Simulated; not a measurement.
# Worked example: C2H6OSi + C2HF4O → C2H5OSi + C2H2F4O

Species: C2H6OSi `C=C[SiH2]O`, singlet; C2HF4O `F[C](F)OC(F)F`, doublet; C2H5OSi `C=C[SiH2][O]`, doublet; C2H2F4O (1,1′-oxybis[1,1-difluoromethane]) `FC(F)OC(F)F`, singlet. A radical takes H: the energy is the difference in strength between the O–H bond broken and the C–H bond made.

Shapes, held fixed at every level: PBE0-D4/def2-TZVP. Flexible molecules stand in one conformer, not always the lowest. Programs: an electronic-structure code. Electronic energies: no zero-point or thermal term.

At CCSD(T)/CBS estimate; 1 Eh = 2625.50 kJ/mol:

```
species  energy (Eh)
C2H6OSi  -443.991098
 C2HF4O  -550.960107
C2H5OSi  -443.289558
C2H2F4O  -551.640310
```

**Question.** Work out ΔE of the reaction at this level.

**Answer.** 
1. Products less reactants: (-443.289558) + (-551.640310) − [(-443.991098) + (-550.960107)] = 0.021337 Eh = +56.0 kJ/mol.

Other levels give +46.0 (CCSD/def2-TZVPP) to +76.0 kJ/mol (MP2/def2-TZVPP). No measured value is set beside it here. Open shells run unrestricted. The CBS estimate extrapolates MP2 from def2-TZVPP and def2-QZVPP and adds CCSD(T) − MP2 in the triple-zeta set, cores frozen.

Timing: 19 of the runs behind this (inputs of 8 to 10 atoms) needed 2.7 s to 5.4 min of wall time each (median 12 s), on 2 to 4 threads of AMD EPYC 7R13 or Arm Neoverse V1 (where recorded), plus one NVIDIA H100 GPU for one of the runs. Some hosts and some GPUs were shared with other jobs. The program was a development build.
